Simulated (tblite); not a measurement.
Compound: C7H16Si2.
Atom-mapped SMILES: `[CH2:1]=[CH:2][C@@H:3]1[CH2:4][C@@H:5]1[C@H:6]([SiH3:7])[CH2:8][SiH3:9]` (hydrogens: H10, H11 on C1; H12 on C2; H13 on C3; H14, H15 on C4; H16 on C5; H17 on C6; H18, H19, H20 on Si7; H21, H22 on C8; H23, H24, H25 on Si9)

Structure optimised with GFN2-xTB, isolated species.

(1) List the bond lengths, angles and torsions at this level.

Results:

(1) 
| bond | length (Å) |
| --- | --- |
| C1=C2 | 1.323 |
| C2–C3 | 1.467 |
| C3–C4 | 1.510 |
| C4–C5 | 1.495 |
| C5–C6 | 1.509 |
| C6–Si7 | 1.913 |
| C6–C8 | 1.535 |
| C8–Si9 | 1.904 |
| C3–C5 | 1.514 |
| C1–H10 | 1.078 |
| C1–H11 | 1.076 |
| C2–H12 | 1.081 |
| C3–H13 | 1.085 |
| C4–H14 | 1.080 |
| C4–H15 | 1.080 |
| C5–H16 | 1.086 |
| C6–H17 | 1.095 |
| Si7–H18, Si7–H19, Si7–H20 | 1.464 |
| C8–H21 | 1.093 |
| C8–H22 | 1.093 |
| Si9–H23, Si9–H24, Si9–H25 | 1.465 |

Bonds in one row agree within 0.01 Å and their mean is given. A selection of angles:
| angle | degrees |
| --- | --- |
| C1–C2–C3 | 123.9 |
| C2–C3–C4 | 119.7 |
| C2–C3–C5 | 122.2 |
| C4–C3–C5 | 59.3 |
| C3–C4–C5 | 60.5 |
| C4–C5–C6 | 121.8 |
| C3–C5–C4 | 60.2 |
| C3–C5–C6 | 122.7 |
| C5–C6–Si7 | 110.8 |
| C5–C6–C8 | 110.5 |
| Si7–C6–C8 | 110.3 |
| C6–C8–Si9 | 115.1 |

Dihedral angles: C1–C2–C3–C4 -144° (anticlinal); C2–C3–C4–C5 -112° (anticlinal); C3–C4–C5–C6 112° (anticlinal); C4–C5–C6–Si7 -146° (anticlinal); C5–C6–C8–Si9 -64° (synclinal); C2–C3–C5–C4 108° (anticlinal).

The 7 C–C bonds span 1.323 Å (C1=C2, drawn double) to 1.535 Å (C6–C8, drawn single), a spread of 0.212 Å. Si9 (SiH3 silicon) is tetrahedral (angles from 108.2° to 111.6°). The 3-membered ring C3–C4–C5 has internal angles of 59.3° to 60.5°. Si7 (SiH3 silicon) is tetrahedral (angles from 108.3° to 110.3°). Of the pairs four or more bonds apart, C4···Si9 is among the closest relative to their van der Waals radii: 3.48 Å, 92 % of the sum of Bondi's values.

Point group: C1 (no symmetry element, even within 0.4 Å). Its GFN2-xTB frequencies are all real (lowest 46 cm⁻¹). One conformer, not necessarily the lowest. 3 starts were optimised and ended at 0.00, 0.84 and 2.28 kcal/mol (GFN2-xTB); the lowest of these is shown.

The run took 4.8 s wall on one thread, Arm Neoverse N1 (aarch64), shared host with 64 logical CPUs at a one-minute load of 56. This is the geometry optimisation.

All values are computed, not measured.
